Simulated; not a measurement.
Reactions of BClH₅NSi₂, SMILES `BN1[SiH2][SiH]1Cl`.

Isolated molecules relaxed with PBE0-D4/def2-TZVP; ΔE leaves out vibrations. CBS: MP2 limit from def2 TZ/QZ plus the TZ coupled-cluster correction, frozen cores. This one scheme is used for every species, atoms too. Functionals use def2-TZVPP. No spin–orbit coupling; open shells (•) take unrestricted orbitals. Spin–orbit coupling would lower the free atoms: a little for B, Cl, Si. For Ge, Se outer-core shells are correlated without core-valence functions, so the limit isn't a true one: a few kJ/mol of doubt a bond, and 10 to 20 or more in all where bonds break to atoms. Scalar relativity is left out up to krypton. One conformer a species, not always the lowest. Close contacts that the SMILES don't draw, and that count in the energies: H···Al 2.01 Å in `B[CH](B)[AlH2]`.

| reaction | HF/CBS(def2) (kcal/mol) | PBE0-D4 (kcal/mol) | ωB97M-V (kcal/mol) |
| --- | --- | --- | --- |
| `BN1[SiH2][SiH]1Cl` → B• + Cl• + 5 H• + N• + 2 Si• | 591.7 | 801.0 | 806.8 |
| `BN1[SiH2][SiH]1Cl` + `C[NH][GeH3]` → `B[N](C)[GeH3]` + `Cl[SiH]1N[SiH2]1` | -6.7 | -9.7 | -10.1 |
| `BN1[SiH2][SiH]1Cl` + H₂ → BH₃ + `Cl[SiH]1N[SiH2]1` | 18.9 | 25.1 | 24.6 |
| `BN1[SiH2][SiH]1Cl` + `CC[SeH]` → `B[Se]CC` + `Cl[SiH]1N[SiH2]1` | 8.2 | 3.3 | 4.7 |
| `BN1[SiH2][SiH]1Cl` + `B[CH2][AlH2]` → `B[CH](B)[AlH2]` + `Cl[SiH]1N[SiH2]1` | 21.8 | 11.3 | 12.9 |
| `BN1[SiH2][SiH]1Cl` + `O[SiH2]S` → `BO[SiH2]S` + `Cl[SiH]1N[SiH2]1` | -6.2 | -3.5 | -4.4 |
| `BN1[SiH2][SiH]1Cl` + NH₃ → `BN` + `Cl[SiH]1N[SiH2]1` | -6.7 | -7.5 | -7.7 |

**Question.** Give the CCSD(T)/CBS values in the same order. (An estimate is asked.)

**Answer.** The program gave: 799.7, -10.2, 24.5, 3.1, 13.1, -4.3, -6.7 kcal/mol.

Largest T1 diagnostic: 0.014, for B•.

Wall times of runs on species here (2 to 12 atoms): PBE0-D4/def2-TZVPP single point (14 runs), 0.05 to 4.7 s each on 2 to 4 threads; PBE0-D4/def2-TZVP vibrational analysis (13 runs), 0.15 s to 3 min each on 2 to 4 threads, plus one NVIDIA H100 GPU for one of the runs. They ran on various AMD EPYC, Arm Neoverse and Intel Xeon processors (where recorded). Some hosts and some GPUs were shared, so the times are rough. The program was a development build.
